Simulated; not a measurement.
Reactions of C2H6BrFSi, SMILES `FCC([SiH3])Br`.

Calculated with an electronic-structure code (gas phase, PBE0-D4/def2-TZVP geometries, no zero-point term in ΔE). CBS: MP2 limit from def2 TZ/QZ plus the TZ coupled-cluster correction, frozen cores. This one scheme is used for every species, atoms too. DFT in def2-TZVPP. B3LYP here is the variant with VWN-RPA as its local correlation; programs differ in this. Open shells (•) are unrestricted, without spin–orbit coupling. Spin–orbit coupling would lower the free atoms: a little for C, F, Si; clearly for Br. Elements past krypton have def2 core potentials. Bonds to Br, I are less sure, by a few kJ/mol each and by 10 to 20 or more in all where they break to atoms, as the def2 sets lack core-valence functions. Scalar relativity is left out up to krypton. One conformer a species, not always the lowest.

| reaction | PBE0-D4 (kJ/mol) | HF/CBS(def2) (kJ/mol) | r2SCAN-D4 (kJ/mol) | B3LYP-D4 (kJ/mol) | CCSD(T)/CBS(def2) (kJ/mol) |
| --- | --- | --- | --- | --- | --- |
| `FCC([SiH3])Br` + HI → `FCC(Br)I` + SiH₄ | 50 | 58 | 49 | 46 | 45 |
| `FCC([SiH3])Br` → `FC([SiH3])Br` + `[CH2]` (triplet) | 451 | 313 | 428 | 444 | 459 |
| `FCC([SiH3])Br` + H–F → `FC([SiH3])Br` + `CF` | 69 | 54 | 62 | 60 | 81 |
| `FCC([SiH3])Br` + BH₃ → `BC([SiH3])Br` + `CF` | -60 | -46 | -59 | -56 | -52 |
| `FCC([SiH3])Br` + H₂ → `FCC[SiH3]` + HBr | -78 | -100 | -75 | -75 | -71 |
| `FCC([SiH3])Br` + H–F → `FCC(F)Br` + SiH₄ | 72 | 51 | 64 | 65 | 85 |
| `FCC([SiH3])Br` + HCl → `FCC([SiH3])Cl` + HBr | 10 | 9 | 10 | 10 | 16 |
| `FCC([SiH3])Br` → Br• + 2 C• + F• + 6 H• + Si• | 3746 | 2754 | 3753 | 3733 | 3755 |

Largest T1 diagnostic: 0.012, for Si•.

Wall-clock times of runs on species here (2 to 11 atoms): PBE0-D4/def2-TZVPP single point (16 runs), 0.05 to 9 s each on 2 to 4 threads; PBE0-D4/def2-TZVP vibrational analysis (11 runs), 0.15 s to 3.3 min each on 2 threads, plus one NVIDIA H100 GPU for one of the runs. They ran on various AMD EPYC and Arm Neoverse processors (where recorded). Some hosts and some GPUs were shared, and the program was a development build.
